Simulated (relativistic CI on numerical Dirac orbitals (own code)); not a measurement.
## Sg43+: q coefficients and field-shift factors

Method of calculation: Dirac-Coulomb-Breit CI, separate exchange-only KLI orbitals for each configuration, derivatives by finite differences, unscaled Slater integrals, QED left out (own radial code, finite nucleus).

Configurations in the expansion (outside the closed core [Kr] 4d10 4f14): 5s²5p, 5s5p², 5s²5d, 5p³, 5s²5f, 5s5p5d, 5s5p5f, 5p5d². Levels of other configurations are missing.

With x = (α/α₀)² − 1 an excitation energy changes as ω = ω₀ + qx; K = 2q/ω₀ is the relative enhancement. Terms are leading LS components, so labels can repeat. The field-shift factor is F = δν/δ⟨r²⟩ for the transition from the lowest level.

Lowest level 5s²5p ²P°1/2.

| Level | ω₀ (cm⁻¹) | q (cm⁻¹) | K | F (GHz/fm²) |
| --- | --- | --- | --- | --- |
| 5s5p² ⁴P1/2 | 814779 | 237500 | 0.583 | -14400 |
| 5s²5p ²P°3/2 | 1513989 | 2.456e+06 | 3.24 | -3280 |
| 5s5p² ⁴P3/2 | 2227784 | 2.679e+06 | 2.4 | -17500 |
| 5s5p² ²D5/2 | 2291501 | 2.684e+06 | 2.34 | -17400 |
| 5s5p² ²D3/2 | 2373163 | 2.662e+06 | 2.24 | -17000 |
| 5s5p² ²P1/2 | 2382830 | 2.653e+06 | 2.23 | -17300 |
| 5s²5d ²D3/2 | 2790037 | 2.523e+06 | 1.81 | -3390 |
| 5s²5d ²D5/2 | 3050475 | 2.824e+06 | 1.85 | -3220 |
| 5p³ ²P°3/2 | 3174995 | 2.916e+06 | 1.84 | -31200 |
| 5s5p5d ⁴F°3/2 | 3446250 | 2.763e+06 | 1.6 | -17500 |
| 5s5p5d ⁴F°5/2 | 3505500 | 2.777e+06 | 1.58 | -17400 |
| 5s5p5d ⁴D°1/2 | 3588792 | 2.756e+06 | 1.54 | -17400 |
| 5s5p5d ⁴D°3/2 | 3598016 | 2.756e+06 | 1.53 | -17500 |
| 5s5p5d ⁴P°5/2 | 3764202 | 3.035e+06 | 1.61 | -17300 |
| 5s5p² ⁴P5/2 | 3779597 | 5.116e+06 | 2.71 | -20600 |
| 5s5p5d ⁴F°7/2 | 3812403 | 3.055e+06 | 1.6 | -17300 |
| 5s5p5d ²F°5/2 | 3848438 | 3.041e+06 | 1.58 | -17400 |
| 5s5p5d ²P°3/2 | 3861623 | 3.048e+06 | 1.58 | -17800 |
| 5s5p² ²S1/2 | 3895346 | 5.116e+06 | 2.63 | -20600 |
| 5s5p² ²P3/2 | 3913826 | 5.087e+06 | 2.6 | -20400 |
| 5s²5f ²F°5/2 | 4533261 | 2.868e+06 | 1.27 | -3260 |
| 5s²5f ²F°7/2 | 4612819 | 2.926e+06 | 1.27 | -3190 |
| 5p³ ⁴S°3/2 | 4655557 | 5.332e+06 | 2.29 | -34600 |

At this charge energies of transitions that change n are usually good to better than 1 %, and those within a shell (Δn = 0) to a few per cent.
